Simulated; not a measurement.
Species: Cf III. Configuration: [Hg] 5f10 6p5.75 6f0.25 (fractional occupations, a model configuration). All-electron calculation, scalar-relativistic Kohn-Sham, r2SCAN, spin-polarised, spherical densities, finite nucleus; open shells are filled with parallel spins first (spin-orbit coupling, left out, can overturn this in heavy ions); meta-GGA in the generalised Kohn-Sham scheme; Fermi nuclear charge, rms radius 5.84 fm (estimated from 0.836 A^(1/3) + 0.57 fm). Program: a radial shooting solver on a logarithmic mesh with Libxc functionals. Some entries of the table are withheld. Estimate them.

orbital,occ.,eigenvalue (hartree),r(max) (bohr),<1/r> (bohr^-1)
1s up,1,-4984.992,0.007210,138.0
1s down,1,-4984.992,0.007210,138.0
2s up,1,-957.2939,0.04368,32.60
2s down,1,-957.2938,0.04368,32.60
2p up,3,-776.5881,0.03806,26.21
2p down,3,-776.5876,0.03806,26.21
3s up,1,-247.5564,0.1241,11.95
3s down,1,-247.5288,0.1241,11.95
3p up,3,-197.9767,0.1285,10.17
3p down,3,-197.9475,0.1285,10.17
3d up,5,-158.9266,0.1055,9.353
3d down,5,-158.9042,0.1055,9.353
4s up,1,-66.08709,0.2757,5.229
4s down,1,-66.07422,0.2757,5.228
4p up,3,-49.88409,0.2975,4.527
4p down,3,-49.87622,0.2975,4.526
4d up,5,-34.93790,0.3001,4.083
4d down,5,-34.92776,0.3002,4.082
4f up,7,-19.65989,0.2581,3.740
4f down,7,-19.63731,0.2582,3.740
5s up,1,-15.56233,0.5653,2.390
5s down,1,-15.48682,0.5644,2.397
5p up,3,-10.44820,0.6308,2.043
5p down,3,-10.34410,0.6294,2.051
5d up,5,-5.38947,0.7044,1.715
5d down,5,-5.26493,0.7026,1.721
6s up,1,-2.75522,1.190,1.019
6s down,1,-2.65087,1.195,1.007
6p up,3,-1.54153,1.437,0.7956
6p down,2.75,-1.47049,1.450,0.7811
5f up,7,(1),(2),1.156
5f down,3,(3),(4),1.136
7s up,0,-0.58345,2.938,(5)
7s down,0,-0.55466,2.977,(6)
6d up,0,-0.52920,2.053,0.4955
6d down,0,-0.49355,2.096,0.4833
7p up,0,-0.38719,3.970,0.2763
6f up,0.25,-0.18028,6.507,0.1622

Answer. 
(1) 5f up eigenvalue (hartree): -0.79423
(2) 5f up r(max) (bohr): 0.8691
(3) 5f down eigenvalue (hartree): -0.67705
(4) 5f down r(max) (bohr): 0.8700
(5) 7s up <1/r> (bohr^-1): 0.3825
(6) 7s down <1/r> (bohr^-1): 0.3818

The run behind this took 0.56 s of wall time on one thread (processor not recorded).
